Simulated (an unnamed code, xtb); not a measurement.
Species: GeI, charge 0, multiplicity 2. SMILES: [I][Ge]

Atoms: Ge1, I2. Bonds: Ge1-I2.

Optimised bond lengths (Å) and angles (degrees) at several levels: GFN1-xTB with xtb; HF/def2-TZVP with the unnamed code; PBE/def2-TZVP with the unnamed code; PBE0/def2-TZVP with the unnamed code; MP2/def2-TZVP with the unnamed code.

| coordinate | GFN1-xTB | HF/def2-TZVP | PBE/def2-TZVP | PBE0/def2-TZVP | MP2/def2-TZVP |
|---|---|---|---|---|---|
| Ge1-I2 | 2.480 | 2.566 | 2.546 | 2.526 | 2.539 |
